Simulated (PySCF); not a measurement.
# Fine-structure interval of No⁷¹⁺ by level of theory

No⁷¹⁺ [Ar] 3d10 4s2 4p1 [4p1/2^1, M_J = 1/2] → No⁷¹⁺ [Ar] 3d10 4s2 4p1 [4p3/2^1, M_J = 3/2], as a difference of total energies. Computed with PySCF 2.14 in an even-tempered Gaussian basis (15 s from 15 bohr⁻², ratio 2.8; 14 p from 19 bohr⁻², ratio 2.8; 8 d from 34 bohr⁻², ratio 2.8; 4 f from 76 bohr⁻², ratio 3), with the two-component X2C-1e Hamiltonian. Correlated levels: [Ne] frozen; the 70 highest virtual spinors dropped. "Screened" scales the spin-orbit matrix elements by Boettger's factors to mimic the two-electron term; Breit and QED terms are absent.

```tsv
method	fine-structure interval (cm⁻¹)
GHF (screened spin-orbit)	4465600
GMP2 (screened spin-orbit)	4461200
GHF (bare spin-orbit)	4579800
```
